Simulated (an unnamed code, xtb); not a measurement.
**CH3BClSn+: which of two structures lies lower**

Structure I is a singlet given by its coordinates and structure II is `Cl[B+][CH2][SnH]`, a singlet. Both are isolated ions in the gas phase, relaxed with r2SCAN-D4/def2-SVP; the shapes shown needn't be the lowest conformers.

I (Å):

```yaml
atoms:
  - { symbol: C, position_ang: [0.6799, 0.4286, -2.4122] }
  - { symbol: B, position_ang: [1.1338, -0.9554, -1.9663] }
  - { symbol: Cl, position_ang: [1.7279, -2.2477, -3.1273] }
  - { symbol: Sn, position_ang: [1.4989, -2.6937, -0.4683] }
  - { symbol: H, position_ang: [-0.3921, 0.3201, -2.6872] }
  - { symbol: H, position_ang: [0.7128, 1.1790, -1.6084] }
  - { symbol: H, position_ang: [1.1915, 0.8023, -3.3138] }
```

Close contacts (Å): C1–B2 1.52, B2–Cl3 1.84, B2–Sn4 2.32, Cl3–Sn4 2.71, C1–H5 1.11, C1–H6 1.10, C1–H7 1.10.

II (Å):

| atom | x (Å) | y (Å) | z (Å) |
| --- | --- | --- | --- |
| C | -0.2108 | 0.7425 | 0.3507 |
| B | 0.3454 | 2.0674 | 0.2405 |
| Cl | 0.9651 | 3.5900 | 0.1433 |
| Sn | 0.6784 | -0.3421 | -1.5747 |
| H | 0.1342 | 0.1430 | 1.2111 |
| H | -1.3078 | 0.6679 | 0.2514 |
| H | 1.5126 | 1.1824 | -1.9861 |

Quicker runs give these differences E(II) − E(I): GFN2-xTB +5.1 kcal/mol; HF/STO-3G +46.8 kcal/mol (at GFN2-xTB geometries); r2SCAN-D4/def2-SVP//GFN2-xTB +16.1 kcal/mol.

Problem. Estimate E(II) − E(I) at the level CCSD(T)/def2-SVP + ΔMP2/def2-TZVPP.

Solution. Calculated at CCSD(T)/def2-SVP + ΔMP2/def2-TZVPP: E(II) − E(I) = +15.9 kcal/mol, so structure I lies lower.

Level by level:

| level | geometry | E(II) − E(I) (kcal/mol) | departure from the last row (kcal/mol) | job, with rough time for the two |
| --- | --- | --- | --- | --- |
| GFN2-xTB | GFN2-xTB | +5.1 | −10.8 | optimisation |
| HF/STO-3G | GFN2-xTB | +46.8 | +30.9 | single point, 3.8 s |
| r2SCAN-D4/def2-SVP//GFN2-xTB | GFN2-xTB | +16.1 | +0.2 | single point, 9.3 s |
| r2SCAN-D4/def2-SVP | r2SCAN-D4/def2-SVP | +15.5 | −0.4 | optimisation, 3.7 min |
| HF/def2-SVP | r2SCAN-D4/def2-SVP | +17.2 | +1.3 | part of the CCSD(T) run |
| MP2/def2-SVP | r2SCAN-D4/def2-SVP | +14.6 | −1.3 | part of the CCSD(T) run |
| CCSD(T)/def2-SVP | r2SCAN-D4/def2-SVP | +15.6 | −0.3 | single point |
| CCSD(T)/def2-SVP + ΔMP2/def2-TZVPP | r2SCAN-D4/def2-SVP | +15.9 |  | single point, 68 s |

None of the levels shown reverses the order. The largest departure from CCSD(T)/def2-SVP + ΔMP2/def2-TZVPP is that of HF/STO-3G, 30.9 kcal/mol. The last row adds to CCSD(T) the change of the MP2 difference between the two basis sets, here +0.3 kcal/mol.

With harmonic frequencies from r2SCAN-D4/def2-SVP (ideal gas, rigid rotor, one conformer each, 298.15 K, 1 atm): on the last row, ΔE + ΔZPE = +12.4, ΔH = +12.6, ΔG = +12.0 kcal/mol.

The correlated steps freeze 11 core orbitals; the filled d shell of Sn is correlated, in a basis made for valence electrons. Atoms past krypton carry core potentials in the def2 sets, other sets are all-electron and non-relativistic, and no spin–orbit term is included. Mirror images aren't counted in ΔG. Programs: unnamed code, xtb 6.7.1; the last row on 1 thread of Intel(R) Xeon(R) Processor @ 2.50GHz (Skylake/Cascade Lake) on a shared host.

Wall times with 7 atoms in the input: unnamed code (13 runs), 1.7 s to 3.3 min each. They ran on one thread of Intel Xeon at 2.5 GHz (Skylake/Cascade Lake). Each time covers all that its run computed. The machines were shared with other jobs. The unnamed code was a development build.
